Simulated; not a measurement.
An input meant for CuPH4⁺, that is Cu(PH3)H with one electron fewer (charge 1, doublet; scaled by 0.92).

```yaml
crystal:
  periodic: [false, false, false]
  atoms:
    - {symbol: Cu, position_ang: [0.000798, 0.008852, -1.448493]}
    - {symbol: P, position_ang: [0.000260, -0.002520, 0.592612]}
    - {symbol: H, position_ang: [0.733066, -0.864048, 1.230205]}
    - {symbol: H, position_ang: [-1.109357, -0.213578, 1.232896]}
    - {symbol: H, position_ang: [0.375187, 1.056743, 1.243120]}
    - {symbol: H, position_ang: [0.000045, 0.014552, -2.850341]}
basis:
  gaussian: {orbitals: def2-SVPD, final_grid: {core_spheres: 1, valence_spheres: 1, degree: 1}}
total_charge: 1
magnetization: {spin_polarized: true, initial_magnetization: 1}
hamiltonian: {xc: {name: r2SCAN}}
output: {forces: true}
```

```sh
$ dft run in.yaml --threads 4 --pin off --events-out ev --progress --plain --max-ram 3916MiB
```

Output, abridged:

```
Functional definition: r2SCAN
889 factors; their error is unknown
mean field evaluation 1: about -53958.7006 eV, gradient 7.0e1 eV
mean field evaluation 2: about -53171.8946 eV, gradient 3.0e2 eV
mean field evaluation 4: about -53971.5062 eV, gradient 2.5e1 eV
mean field evaluation 8: about -53974.9549 eV, gradient 4.6e-1 eV
mean field evaluation 16: about -54107.2674 eV, gradient 9.0e1 eV
mean field evaluation 32: about -54164.6815 eV, gradient 7.2e1 eV
mean field evaluation 64: about -54247.1143 eV, gradient 2.9e-5 eV
mean field evaluation 96: about -54222.7044 eV, gradient 2.8e1 eV
mean field evaluation 128: about -54244.7980 eV, gradient 7.8e0 eV
mean field evaluation 160: about -54245.1928 eV, gradient 8.4e0 eV
mean field evaluation 192: about -54228.0462 eV, gradient 1.5e1 eV
mean field evaluation 224: about -54244.5002 eV, gradient 9.3e0 eV
mean field evaluation 256: about -54248.1582 eV, gradient 3.1e0 eV
mean field evaluation 288: about -53605.4527 eV, gradient 2.2e2 eV
mean field evaluation 320: about -53616.3183 eV, gradient 2.3e2 eV
mean field evaluation 352: about -54244.2826 eV, gradient 7.2e0 eV
mean field evaluation 384: about -54204.2220 eV, gradient 2.9e1 eV
mean field evaluation 416: about -54248.5486 eV, gradient 9.9e-2 eV
mean field evaluation 448: about -54095.2226 eV, gradient 1.4e2 eV
mean field evaluation 480: about -54230.1386 eV, gradient 1.3e1 eV
mean field evaluation 512: about -54244.0296 eV, gradient 2.1e1 eV
mean field evaluation 544: about -54088.6008 eV, gradient 1.6e2 eV
mean field evaluation 576: about -54241.2967 eV, gradient 1.7e1 eV
mean field evaluation 608: about -54248.7109 eV, gradient 1.9e0 eV
mean field evaluation 640: about -54248.6362 eV, gradient 3.5e0 eV
mean field evaluation 672: about -54145.5912 eV, gradient 1.0e2 eV
mean field evaluation 704: about -54248.9003 eV, gradient 2.7e0 eV
a density is far from that of the atoms, so the factors are made again for it
1097 factors; integrals over basis functions are off by at most 4.3e-5 eV
mean field evaluation 736: about -53960.1529 eV, gradient 1.8e1 eV
mean field evaluation 768: about -54248.8622 eV, gradient 1.3e0 eV
mean field -54249.20319278 eV, -1993.6214459041 hartree, gradient 2.8e-6 eV, S^2 3.503352; 0 other end points of the search recorded, 0 dependent functions left out
reference -54249.20322125 eV, -1993.6214469501 hartree; 24, 23 occupied and 66, 67 virtual orbitals, 1097 factors
Total energy: -54249.20322125 eV, -1993.6214469501 hartree
Atom 0 at     0.000798     0.008852    -1.448493 Å, force     1.955486    -1.356523   -87.998960 eV/Å
Atom 1 at     0.000260    -0.002520     0.592612 Å, force    -6.261405     6.275453    15.321179 eV/Å
Atom 2 at     0.733066    -0.864048     1.230205 Å, force     5.815986    -6.580714    20.045106 eV/Å
Atom 3 at    -1.109357    -0.213578     1.232896 Å, force    -2.154552    -0.525582    19.771332 eV/Å
Atom 4 at     0.375187     1.056743     1.243120 Å, force     0.976613     1.960728    19.779165 eV/Å
Atom 5 at     0.000045     0.014552    -2.850341 Å, force    -0.332129     0.226638    13.082177 eV/Å
Dipole moment:     0.740424    -0.860396    -0.683937 e Å
```

What is wrong with this run?

The integration grid is far too coarse. The calculation finished and met its thresholds. The result belongs to that input, not to the species as meant. The charge 1 doublet is spin-contaminated (final ⟨S²⟩ up to 3.50, 0.75 for a pure state).

Timing: the calculation behind this (6 atoms in its input) took 36 s on 4 threads of Intel Xeon 6975P-C. The host was shared with other jobs. The program was a development build.
